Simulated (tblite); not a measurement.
C5H13B2F2N.
Bonds: C1–C2, C2–C3, C2–C4, C2–B5, B5–N6, B5–C7, C7–B8, B8–F9, B8–F10. Hydrogens: H11, H12, H13 on C1; H14, H15, H16 on C3; H17, H18, H19 on C4; H20, H21 on N6; H22, H23 on C7.

Computed with GFN2-xTB (tblite), gas phase: L-BFGS steps from a force-field or distance-geometry start until the largest atomic force falls under 0.01 eV/Å.

Step 12: E = -879.1761 eV
```
atom  x, y, z in Å  |  force x, y, z in eV/Å
C1     -1.1656   -1.1196    0.8888   -0.005   0.011   0.044
C2     -0.8153    0.1898    0.1294   -0.135  -0.013   0.150
C3     -2.0123    0.5895   -0.7630    0.114  -0.017   0.010
C4     -0.5956    1.3250    1.1517    0.059  -0.029  -0.008
B5      0.4849   -0.3187   -0.6947   -0.334  -0.121   0.042
N6      0.2336   -1.0399   -1.8542    0.162   0.353   0.038
C7      1.9248   -0.4889    0.0060   -0.235  -0.119  -0.065
B8      2.9127    0.6970    0.2307    0.241  -0.073   0.030
F9      3.2112    1.1966    1.4242   -0.182   0.021  -0.144
F10     3.6803    1.2045   -0.7286   -0.203  -0.002   0.037
H11    -2.2052   -1.1636    1.2108    0.053   0.151  -0.029
H12    -0.9582   -1.9771    0.2508   -0.238  -0.037   0.043
H13    -0.5268   -1.2233    1.7630   -0.080   0.028   0.039
H14    -2.8173    1.0286   -0.1687    0.111  -0.142  -0.010
H15    -2.4277   -0.2643   -1.2970    0.071  -0.011   0.054
H16    -1.7080    1.3318   -1.4971    0.037   0.038  -0.007
H17    -1.5409    1.7772    1.4602    0.055  -0.134  -0.059
H18    -0.1093    0.9590    2.0525    0.101  -0.046  -0.059
H19     0.0292    2.1181    0.7485   -0.009  -0.013  -0.132
H20    -0.6598   -1.0518   -2.3164   -0.008   0.031   0.026
H21     0.9312   -1.5484   -2.3670    0.131   0.003  -0.067
H22     2.4325   -1.2490   -0.5881    0.195   0.057  -0.020
H23     1.6970   -0.9457    0.9685    0.099   0.065   0.087
```

Step 13: E = -879.1979 eV
```
atom  x, y, z in Å  |  force x, y, z in eV/Å
C1     -1.1817   -1.1138    0.8937    0.007  -0.088   0.110
C2     -0.8144    0.1848    0.1312   -0.148  -0.013   0.188
C3     -2.0076    0.5840   -0.7600    0.045   0.027  -0.055
C4     -0.5901    1.3210    1.1475    0.068   0.039   0.067
B5      0.4861   -0.3295   -0.6903   -0.387  -0.113  -0.013
N6      0.2411   -1.0346   -1.8610    0.120   0.289  -0.056
C7      1.9233   -0.4914    0.0049   -0.132  -0.181   0.016
B8      2.9027    0.6995    0.2261    0.247  -0.062   0.027
F9      3.1978    1.2021    1.4169   -0.175   0.047  -0.050
F10     3.6707    1.2084   -0.7285   -0.153   0.034  -0.061
H11    -2.2184   -1.1506    1.2274    0.043   0.184  -0.091
H12    -0.9848   -1.9747    0.2586   -0.245  -0.069   0.011
H13    -0.5460   -1.2275    1.7670    0.001   0.040   0.080
H14    -2.8183    1.0215   -0.1705    0.133  -0.180   0.000
H15    -2.4130   -0.2724   -1.2971    0.038   0.006   0.046
H16    -1.7063    1.3306   -1.4898    0.057   0.050  -0.045
H17    -1.5312    1.7722    1.4695    0.022  -0.144  -0.091
H18    -0.0943    0.9636    2.0460    0.127  -0.086  -0.052
H19     0.0263    2.1169    0.7389    0.012   0.006  -0.158
H20    -0.6518   -1.0429   -2.3288    0.050   0.044   0.082
H21     0.9394   -1.5322   -2.3882    0.090   0.053   0.025
H22     2.4387   -1.2551   -0.5722    0.235   0.031  -0.195
H23     1.7272   -0.9530    0.9689   -0.054   0.084   0.215
```

Q: Estimate the geometry and energy of step 14. (The exact step hangs on the optimiser's Hessian estimate; all steps are aligned on step 13, rigid shifts and turns removed.)

A: E = -879.2243 eV, largest force 0.402 eV/Å
```
atom  x, y, z in Å  |  force x, y, z in eV/Å
C1     -1.2005   -1.1084    0.9011    0.002  -0.167   0.165
C2     -0.8157    0.1783    0.1360   -0.092  -0.025   0.161
C3     -2.0006    0.5780   -0.7571   -0.033   0.060  -0.111
C4     -0.5821    1.3162    1.1431    0.071   0.089   0.118
B5      0.4811   -0.3426   -0.6844   -0.276  -0.112  -0.063
N6      0.2524   -1.0204   -1.8738    0.069   0.209  -0.070
C7      1.9183   -0.4971    0.0038    0.060  -0.218   0.126
B8      2.8929    0.7000    0.2207    0.137  -0.078   0.004
F9      3.1782    1.2086    1.4082   -0.141   0.081   0.061
F10     3.6562    1.2123   -0.7307   -0.071   0.078  -0.167
H11    -2.2332   -1.1315    1.2455   -0.013   0.202  -0.125
H12    -1.0207   -1.9736    0.2683   -0.233  -0.093  -0.012
H13    -0.5685   -1.2311    1.7732    0.094   0.031   0.125
H14    -2.8163    1.0102   -0.1718    0.105  -0.182   0.022
H15    -2.3943   -0.2822   -1.2956   -0.004   0.020   0.013
H16    -1.7025    1.3303   -1.4815    0.077   0.046  -0.076
H17    -1.5199    1.7626    1.4779   -0.025  -0.122  -0.093
H18    -0.0745    0.9669    2.0371    0.159  -0.109  -0.038
H19     0.0228    2.1146    0.7236    0.024   0.013  -0.164
H20    -0.6414   -1.0324   -2.3399    0.041   0.057   0.070
H21     0.9504   -1.5121   -2.4101    0.061   0.105   0.106
H22     2.4506   -1.2602   -0.5565    0.206   0.021  -0.345
H23     1.7627   -0.9595    0.9732   -0.218   0.096   0.294
```

The energy changes by -0.0263 eV. The first-order estimate −F·Δx gives -0.0355 eV and the mean of the old and new forces, exact on a quadratic surface, -0.0264 eV. The step makes an angle of 69° with the force vector and moves no atom by more than 0.037 Å.

What follows is the cost of the whole relaxation. Hardware: one thread of an Arm Neoverse V1, on a shared host. Cost: 1.2 s wall.
